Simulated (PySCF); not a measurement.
Constitutional and geometric isomers with formula CH4B2O. All species are isolated molecules in the gas phase. One relaxed conformer stands for each flexible species; it need not be the lowest. Strings in code marks are SMILES.

The S1–T1 gap (TDA) from two functionals at the same geometries (B3LYP-D3(BJ)/def2-TZVP), both in PySCF: PBE-D3(BJ)/def2-TZVP and B3LYP-D3(BJ)/def2-TZVP. B3LYP has the VWN-RPA correlation part, as in Gaussian. Excitations are Tamm–Dancoff values on a coarser integration grid. The basis has no diffuse functions, so Rydberg states are missing or too high.

```tsv
species	PBE-D3(BJ)/def2-TZVP (eV)
`C=BBO`	0.43
`B=BCO`	-1.53
`B(CB)=O`	0.47
`O1BBC1`	0.93
```

Problem. What does B3LYP-D3(BJ)/def2-TZVP give for each?

Solution. 
- `C=BBO`: 0.38
- `B=BCO`: -2.76
- `B(CB)=O`: 0.64
- `O1BBC1`: 0.90
Over these rows, drawn at random from the members with no instability flagged (it was tested for open shells, ions and some series alone), PBE minus B3LYP-D3(BJ): mean +0.28 eV, from -0.17 eV to +1.24 eV.
